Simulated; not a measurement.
C₈H₂₂AlN⁺, that is Al(NHMe2)Et3 with one electron fewer. The state is a doublet with charge 1. Geometry PBE-D4/def2-SVP, that of the neutral singlet; atoms count from 1.

```csv
atom,x (Å),y (Å),z (Å)
Al1,0.128,-0.169,0.178
N2,-1.471,0.867,-0.715
C3,-2.506,1.237,0.271
C4,-2.028,0.163,-1.887
H5,-1.016,1.732,-1.046
H6,-2.040,1.808,1.096
H7,-2.945,0.313,0.695
H8,-3.319,1.841,-0.187
H9,-2.835,0.748,-2.378
H10,-1.219,-0.035,-2.615
H11,-2.442,-0.810,-1.558
C12,0.761,1.212,1.493
C13,2.179,0.921,2.020
H14,0.058,1.287,2.355
H15,0.751,2.227,1.025
H16,2.550,1.681,2.744
H17,2.231,-0.061,2.538
H18,2.922,0.877,1.195
C19,1.357,-0.399,-1.390
C20,1.727,0.903,-2.121
H21,0.964,-1.150,-2.115
H22,2.288,-0.869,-0.994
H23,2.476,0.768,-2.934
H24,0.845,1.385,-2.603
H25,2.150,1.659,-1.423
C26,-0.743,-1.822,0.905
C27,0.284,-2.905,1.294
H28,-1.459,-2.254,0.165
H29,-1.366,-1.569,1.795
H30,-0.179,-3.830,1.704
H31,0.903,-3.215,0.424
H32,0.996,-2.540,2.068
```

(1) Estimate the Mulliken populations of the heavy atoms from the PBE0/def2-TZVP orbitals of the program.

(2) Where does the spin sit?

(3) And the Mayer bond orders between bonded heavy atoms (over 0.3)?

## Answers

(1) 
```json
{"atom": "Al1", "charge (e)": "0.21", "spin (α − β)": "0.12"}
{"atom": "N2", "charge (e)": "-0.16", "spin (α − β)": "0.00"}
{"atom": "C3", "charge (e)": "-0.34", "spin (α − β)": "0.00"}
{"atom": "C4", "charge (e)": "-0.34", "spin (α − β)": "0.00"}
{"atom": "C12", "charge (e)": "-0.23", "spin (α − β)": "0.43"}
{"atom": "C13", "charge (e)": "-0.40", "spin (α − β)": "0.01"}
{"atom": "C19", "charge (e)": "-0.36", "spin (α − β)": "0.14"}
{"atom": "C20", "charge (e)": "-0.39", "spin (α − β)": "0.00"}
{"atom": "C26", "charge (e)": "-0.30", "spin (α − β)": "0.15"}
{"atom": "C27", "charge (e)": "-0.40", "spin (α − β)": "0.01"}
```
Mulliken values and Mayer orders depend strongly on the basis.

(2) Summed by element: Al 0.12, N 0.00, C 0.73, H 0.16, of 1 unpaired in all. Largest on single atoms: C12 0.43, C26 0.15, C19 0.14.

(3) Al1–N2 0.62 (2.10 Å); Al1–C12 0.73 (2.01 Å); Al1–C19 0.92 (2.01 Å); Al1–C26 0.93 (2.00 Å); N2–C3 0.94 (1.48 Å); N2–C4 0.94 (1.48 Å); C12–C13 1.04 (1.54 Å); C19–C20 0.98 (1.54 Å); C26–C27 1.01 (1.54 Å).
